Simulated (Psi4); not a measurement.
C6H5CuO, singlet, geometry from GFN2-xTB (such geometries of metal compounds can be far from the true shape); R2SCAN/STO-3G run with Psi4.

Psi4 was given this input:
```
memory 2 GB

molecule {
0 1
  Cu    0.18570993    0.08131519    0.31045826
  C    -1.69158748   -0.52365510   -0.52738324
  C    -0.70150524   -1.47033567   -0.87167620
  C     0.28648960   -0.81046375   -1.63550854
  C    -0.09297826    0.54404009   -1.76328993
  C    -1.31549713    0.72129759   -1.07843083
  H    -2.61114127   -0.73229888   -0.00827553
  H    -0.73605161   -2.52519129   -0.66032254
  H     1.13508477   -1.27547793   -2.10692370
  H     0.41642099    1.28977982   -2.34892538
  H    -1.89887404    1.62548294   -1.05188948
  O     1.63071372    0.71402643    2.72612537
  C     1.05895574    0.46367574    1.77029609
}

set basis sto-3g
set puream true

energy('r2scan')
print_variables()
```

Task: Predict the main parts of the log of this Psi4 run.

Result: 
```
   => Loading Basis Set <=

    Name: STO-3G
    Role: ORBITAL
    Keyword: BASIS

         ---------------------------------------------------------
                                   SCF
               by Justin Turney, Rob Parrish, Andy Simmonett
                          and Daniel G. A. Smith
                              RKS Reference
         ---------------------------------------------------------

  ==> Geometry <==

    Molecular point group: c1
    Full point group: C1

    Geometry (in Angstrom), charge = 0, multiplicity = 1:

       Center              X                  Y                   Z               Mass
    ------------   -----------------  -----------------  -----------------  -----------------
         CU           0.156390060824     0.068477153680     0.261443133107    62.929597720000
         C           -1.720907349176    -0.536493136320    -0.576398366893    12.000000000000
         C           -0.730825109176    -1.483173706320    -0.920691326893    12.000000000000
         C            0.257169730824    -0.823301786320    -1.684523666893    12.000000000000
         C           -0.122298129176     0.531202053680    -1.812305056893    12.000000000000
         C           -1.344816999176     0.708459553680    -1.127445956893    12.000000000000
         H           -2.640461139176    -0.745136916320    -0.057290656893     1.007825032230
         H           -0.765371479176    -2.538029326320    -0.709337666893     1.007825032230
         H            1.105764900824    -1.288315966320    -2.155938826893     1.007825032230
         H            0.387101120824     1.276941783680    -2.397940506893     1.007825032230
         H           -1.928193909176     1.612644903680    -1.100904606893     1.007825032230
         O            1.601393850824     0.701188393680     2.677110243107    15.994914619570
         C            1.029635870824     0.450837703680     1.721280963107    12.000000000000

  Running in c1 symmetry.

  Rotational constants: A =      0.14957  B =      0.04044  C =      0.04044 [cm^-1]
  Rotational constants: A =   4483.98008  B =   1212.36057  C =   1212.36057 [MHz]
  Nuclear repulsion =  567.727147393949281

  Charge       = 0
  Multiplicity = 1
  Electrons    = 78
  Nalpha       = 39
  Nbeta        = 39

  ==> Algorithm <==

  SCF Algorithm Type is DF.
  DIIS enabled.
  MOM disabled.
  Fractional occupation disabled.
  Guess Type is SAD.
  Energy threshold   = 1.00e-06
  Density threshold  = 1.00e-06
[...]
   @DF-RKS iter  13: -1924.58800165252092   -2.82919e-04   5.66154e-04 DIIS/ADIIS
   @DF-RKS iter  14: -1924.58836831996291   -3.66667e-04   6.23443e-05 DIIS
   @DF-RKS iter  15: -1924.58837271585071   -4.39589e-06   8.69311e-06 DIIS
   @DF-RKS iter  16: -1924.58837278380315   -6.79524e-08   4.15705e-06 DIIS
   @DF-RKS iter  17: -1924.58837280048147   -1.66783e-08   1.67908e-06 DIIS
   @DF-RKS iter  18: -1924.58837280367334   -3.19187e-09   5.80908e-08 DIIS
  Energy and wave function converged.

  ==> Post-Iterations <==

   Electrons on quadrature grid:
      Ntotal   =   77.9999961082 ; deviation = -3.892e-06

    Orbital Energies [Eh]
    ---------------------

    Doubly Occupied:

[...]
    Virtual:

[...]
      58A      0.735951

    Final Occupation by Irrep:
              A
    DOCC [    39 ]
    NA   [    39 ]
    NB   [    39 ]

  @DF-RKS Final Energy: -1924.58837280367334

   => Energetics <=

    Nuclear Repulsion Energy =            567.7271473939492807
    One-Electron Energy =               -3794.6583072419821292
    Two-Electron Energy =                1412.2251545413473650
    DFT Exchange-Correlation Energy =    -109.8823674969879818
    Empirical Dispersion Energy =           0.0000000000000000
    VV10 Nonlocal Energy =                  0.0000000000000000
    Total Energy =                      -1924.5883728036733373

Computation Completed

Properties will be evaluated at   0.000000,   0.000000,   0.000000 [a0]

Properties computed using the SCF density matrix

 Multipole Moments:

 ------------------------------------------------------------------------------------
     Multipole            Electronic (a.u.)      Nuclear  (a.u.)        Total (a.u.)
 ------------------------------------------------------------------------------------

 L = 1.  Multiply by 2.5417464519 to convert [e a0] to [Debye]
 Dipole X            :          3.6640431           -4.3217089           -0.6576657
 Dipole Y            :          1.6043223           -1.8923090           -0.2879867
 Dipole Z            :          6.1253003           -7.2247630           -1.0994626
 Magnitude           :                                                    1.3131179

 ------------------------------------------------------------------------------------

  Variable Map:
  ----------------------------------------------------------------------------
[...]
  Array Variable Map:
  ----------------------------------------------------------------------------
[...]
[...]
```
